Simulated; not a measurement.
Family: bis(dithiolene) complexes. Isolated molecules, 0 K electronic values unless said otherwise. Each species was relaxed from one start; no search for lower structures was made at this level. Multiplicities of some members were assumed. In the def2 sets, heavy atoms carry core potentials.

The HOMO–LUMO gap from two functionals at the same geometries (r2SCAN-D4/def2-SVP), both: PBE-D3(BJ)/def2-SVPD and r2SCAN-D4/def2-SVPD.

| species | r2SCAN-D4/def2-SVPD (eV) |
|---|---|
| [Au(mnt)2]- | 1.14 |
| [Pt(mnt)2] | 1.06 |
| [Ni(edt)2] | 1.25 |

Task: What does PBE-D3(BJ)/def2-SVPD give for each?

Result: 
- [Au(mnt)2]-: 0.99
- [Pt(mnt)2]: 1.02
- [Ni(edt)2]: 1.20
Over these rows, drawn at random from the members with no instability flagged (it was tested for open shells, ions and some series alone), PBE minus r2SCAN-D4: mean -0.08 eV, from -0.15 eV to -0.04 eV.
